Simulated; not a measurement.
Consider the ligand exchange at a Zn–C bond: `[F][Zn][CH2]BCl` + `O[SiH3]` → `[F][Zn][O][SiH3]` + `CBCl`.

Calculated with an electronic-structure code (gas phase, PBE0-D4/def2-TZVP geometries, no zero-point term in ΔE). CBS: MP2 limit from def2 TZ/QZ plus the TZ coupled-cluster correction, frozen cores. DFT in def2-TZVPP. Scalar relativity is left out up to krypton. One conformer a species, not always the lowest.

| level | ΔE (kJ/mol) |
| --- | --- |
| ωB97X-V | -27.2 |
| MP2/def2-TZVPP | -20.7 |

Q: What does CCSD(T)/CBS give? (Best estimate.)

A: Computed: -26.8 kJ/mol. The listed levels differ from it by -0.4, 6.1 kJ/mol.

Largest T1 diagnostic among the species: 0.017.

In def2-TZVPP, CCSD(T) changes the Hartree–Fock value by +24.7 kJ/mol (the triples alone add +4.4 kJ/mol) and MP2 by +28.6 kJ/mol. From PBE to PBE0 (25 % exact exchange), in def2-TZVPP and without D4, ΔE moves by −4.4 kJ/mol.

Wall-clock times of runs on species here: PBE0-D4/def2-TZVP vibrational analysis (3 runs), 22 to 75 s each. They ran on 2 to 4 threads (processor not recorded). Development build of the program.
